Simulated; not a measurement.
Reactions of CH₉NOSi₂ (`C[Si](N)(O)[SiH3]`).

Program: an electronic-structure code. Geometries: PBE0-D4/def2-TZVP. ΔE: electronic, gas phase. CBS: MP2 limit from def2 TZ/QZ plus the TZ coupled-cluster correction, frozen cores. This one scheme is used for every species. Functionals use def2-TZVPP. B3LYP here is the variant with VWN-RPA as its local correlation; programs differ in this. Elements past krypton have def2 core potentials. For As, In, Mg, Se outer-core shells are correlated without core-valence functions, which leaves a few kJ/mol of doubt a bond. Scalar relativity is left out up to krypton. Each species was taken in one conformer, which may not be the lowest.

```csv
reaction,CCSD(T)/CBS(def2) (eV)
`C[Si](N)(O)[SiH3]` + `[SiH3][O][In]([SH])[Cl]` → `C[Si](O)([SiH3])S` + `[NH2][In]([Cl])[O][SiH3]`,0.69
`C[Si](N)(O)[SiH3]` + `C=COB(O)Cl` → `C=C[Si](N)(O)[SiH3]` + `COB(O)Cl`,0.25
`C[Si](N)(O)[SiH3]` + `[SiH3][O][Mg][Cl]` → `C[Si](O)([SiH3])Cl` + `[NH2][Mg][O][SiH3]`,0.94
`C[Si](N)(O)[SiH3]` + `N[SiH](F)F` → `N[Si](F)(F)[SiH3]` + `C[SiH](N)O`,?
`C[Si](N)(O)[SiH3]` + `N[SiH](N)Cl` → `N[SiH](Cl)N[SiH3]` + `C[SiH](N)O`,-0.64
`C[Si](N)(O)[SiH3]` + `C[AsH]C` → `C[As](C)[SiH3]` + `C[SiH](N)O`,?
`C[Si](N)(O)[SiH3]` + `CO[CH2][AlH][SiH3]` → `CO[Si](C)(N)O` + `[SiH3][CH2][AlH][SiH3]`,-2.50
`C[Si](N)(O)[SiH3]` + `CBF` → `C[SiH](O)[SiH3]` + `NCBF`,1.66
`C[Si](N)(O)[SiH3]` + `[SiH3]C[SeH]` → `[SiH3]C[Se][SiH3]` + `C[SiH](N)O`,?
`C[Si](N)(O)[SiH3]` + H–F → `C[Si](N)(O)F` + SiH₄,-1.81
```

Q: Fill in the missing values. (Best estimate.)

A: the program gave: `C[Si](N)(O)[SiH3]` + `N[SiH](F)F` → `N[Si](F)(F)[SiH3]` + `C[SiH](N)O`: +0.04 eV; `C[Si](N)(O)[SiH3]` + `C[AsH]C` → `C[As](C)[SiH3]` + `C[SiH](N)O`: -0.37 eV; `C[Si](N)(O)[SiH3]` + `[SiH3]C[SeH]` → `[SiH3]C[Se][SiH3]` + `C[SiH](N)O`: -0.70 eV.

Largest T1 diagnostic: 0.014, for `[NH2][In]([Cl])[O][SiH3]`.

Wall times of runs on species here (2 to 15 atoms): PBE0-D4/def2-TZVPP single point (28 runs), 0.15 to 7 s each on 2 to 4 threads, plus one NVIDIA H100 GPU for 3 of the runs; PBE0-D4/def2-TZVP vibrational analysis (17 runs), 1.2 s to 3.6 min each on 2 to 4 threads. They ran on various AMD EPYC, Arm Neoverse and Intel Xeon processors (where recorded). Some hosts and some GPUs were shared, so the times are rough. The program was a development build.
